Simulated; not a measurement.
Reactions of CH₈Si₂Te (`[SiH3]C([SiH3])[TeH]`).

Isolated molecules relaxed with PBE0-D4/def2-TZVP; ΔE leaves out vibrations. CCSD(T)/CBS adds triple-zeta CCSD(T) − MP2 to the extrapolated MP2 energy (def2 sets, frozen cores). This one scheme is used for every species, atoms too. DFT in def2-TZVPP. Open shells (•) are unrestricted, without spin–orbit coupling. Spin–orbit coupling would lower the free atoms: a little for C, Si; strongly for Te. def2 core potentials past Kr. Bonds to Te are less sure, by a few kJ/mol each and by 10 to 20 or more in all where they break to atoms, as the def2 sets lack core-valence functions. One conformer a species, not always the lowest.

```csv
reaction,B2PLYP (kJ/mol),CCSD(T)/CBS(def2) (kJ/mol)
`[SiH3]C([SiH3])[TeH]` + H₂O → `OC([SiH3])[TeH]` + SiH₄,102,120
`[SiH3]C([SiH3])[TeH]` + H–F → `FC([SiH3])[TeH]` + SiH₄,106,130
`[SiH3]C([SiH3])[TeH]` + H₂S → `[SiH3]C([SiH3])S` + H₂Te,27,37
`[SiH3]C([SiH3])[TeH]` → C• + 8 H• + 2 Si• + Te•,3546,3631
`[SiH3]C([SiH3])[TeH]` + `BO` → `BOC([SiH3])[SiH3]` + H₂Te,84,101
```

Largest T1 diagnostic: 0.014, for `BOC([SiH3])[SiH3]`.

Wall times of runs on species here (2 to 14 atoms): PBE0-D4/def2-TZVPP single point (11 runs), 0.15 to 5 s each; PBE0-D4/def2-TZVP vibrational analysis (8 runs), 0.8 s to 3.8 min each. They ran on 2 to 4 threads of various AMD EPYC and Arm Neoverse processors (where recorded). Some hosts were shared with other jobs. The program was a development build.
